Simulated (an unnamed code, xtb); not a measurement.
**Relative energy of two isomers of CH9FSi3**

We compare I, `C[Si](F)([SiH3])[SiH3]`, a singlet, with II, `C[SiH2][SiH2][SiH2]F`, a singlet. Both are isolated molecules in the gas phase, relaxed with r2SCAN-D4/def2-SVP, each in the lowest conformer that the search found.

**Question.** Which of the two would you expect CCSD(T)/def2-SVP + ΔMP2/def2-TZVPP electronic energies to favour?

**Answer.** Too close to call at this level: CCSD(T)/def2-SVP + ΔMP2/def2-TZVPP gives E(II) − E(I) = −0.32 kcal/mol.

The same difference at several levels:

| level | geometry | E(II) − E(I) (kcal/mol) | departure from the last row (kcal/mol) | job, with rough time for the two |
| --- | --- | --- | --- | --- |
| r2SCAN-D4/def2-SVP | r2SCAN-D4/def2-SVP | −0.60 | −0.28 | optimisation, 91 s |
| HF/def2-SVP | r2SCAN-D4/def2-SVP | −1.12 | −0.80 | part of the CCSD(T) run |
| MP2/def2-SVP | r2SCAN-D4/def2-SVP | −1.72 | −1.40 | part of the CCSD(T) run |
| CCSD(T)/def2-SVP | r2SCAN-D4/def2-SVP | −1.36 | −1.04 | single point |
| CCSD(T)/def2-SVP + ΔMP2/def2-TZVPP | r2SCAN-D4/def2-SVP | −0.32 |  | single point, 63 s |

As drawn, both hold the same kinds of bond in the same numbers.

The largest departure from CCSD(T)/def2-SVP + ΔMP2/def2-TZVPP is that of MP2/def2-SVP, 1.40 kcal/mol. Levels run at GFN2-xTB geometries aren't shown. The last row adds to CCSD(T) the change of the MP2 difference between the two basis sets, here +1.04 kcal/mol.

With thermal terms from frequencies at re-optimised GFN2-xTB minima (ideal gas, soft modes damped towards free rotors, one conformer each, 298.15 K, 1 atm): the zero-point term adds +0.62 kcal/mol; ΔH is −0.20 and ΔG +0.92 kcal/mol.

The correlated steps freeze 17 core orbitals. Run with the unnamed code, xtb 6.7.1; the last row on 2 threads of Intel(R) Xeon(R) Processor @ 2.70GHz on a shared host.

Wall time of the runs with 14 atoms in the input: unnamed code (10 runs), 0.41 to 60 s each. They ran on 2 threads of Intel Xeon at 2.7 GHz. Each time covers all that its run computed. The machines were shared, and the unnamed code was a development build.
